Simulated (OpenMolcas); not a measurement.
**Pa4+: moving or changing the point charges**

Pa4+ among 7 point charges of -1.5 e arranged as a pentagonal bipyramid (D5h), 2.59 Å from the ion, with the axial distance 2.279 Å.
```
   2.5900    0.0000    0.0000  -1.50
   0.8004    2.4632    0.0000  -1.50
  -2.0954    1.5224    0.0000  -1.50
  -2.0954   -1.5224    0.0000  -1.50
   0.8004   -2.4632    0.0000  -1.50
   0.0000    0.0000    2.2792  -1.50
   0.0000    0.0000   -2.2792  -1.50
```

| Property | Result |
| --- | --- |
| Program | OpenMolcas |
| Method | CASSCF |
| Basis | ANO-RCC-VDZP [8s7p5d3f1g] |
| Scalar Hamiltonian | DKH2, point nucleus |
| Active space | 1 electron in 7 orbitals (5f) |
| State averaging | 2S+1 = 2 odd, 7 roots |
| Spin-orbit coupling | RASSI with atomic mean-field integrals over the reference wave functions |

Runs around this geometry, states. Energies in cm-1 above the lowest state or level, χT in cm3 K/mol.

```
R (Å)  q (e)  Ground state  First state of that spin  First gap with spin-orbit (degeneracies)  Width of lowest J  χT at 300 K
 2.59  -0.75      2S+1 = 2                     572.3                              255.2 (2, 2)                835        0.621
 2.59   -1.5      2S+1 = 2                      1144                              528.5 (2, 2)               1675        0.443
 2.89   -1.5      2S+1 = 2                     591.0                              221.5 (2, 2)               1016        0.608
 3.07   -1.5      2S+1 = 2                     400.0                              121.7 (2, 2)                773        0.675
```

Taking the width of the lowest J multiplet as R^-n, n = -ln(773 / 1675) / ln(3.07 / 2.59) = 4.5 between the shortest and longest distance.

Scaling the charges by -0.75 / -1.5 = 0.50 scales the width of the lowest J multiplet by 835 / 1675 = 0.50; with fixed orbitals a first-order splitting would follow the charge.

This is an electrostatic model: the charges have no orbitals. An unlabelled pair can be two single states that coincide in this model. No measured value stands beside these numbers.

A state without a sure symmetry label is named by its multiplicity alone.

Timing: 4 timed runs behind this took 3.7 to 4.4 s of wall time each, on one thread of Arm Neoverse V2 (where recorded). Launch command: `OMP_NUM_THREADS=1 MOLCAS_MEM=2252 MOLCAS_PROJECT=a pymolcas a.inp > a.log`. Some hosts were shared with other jobs.
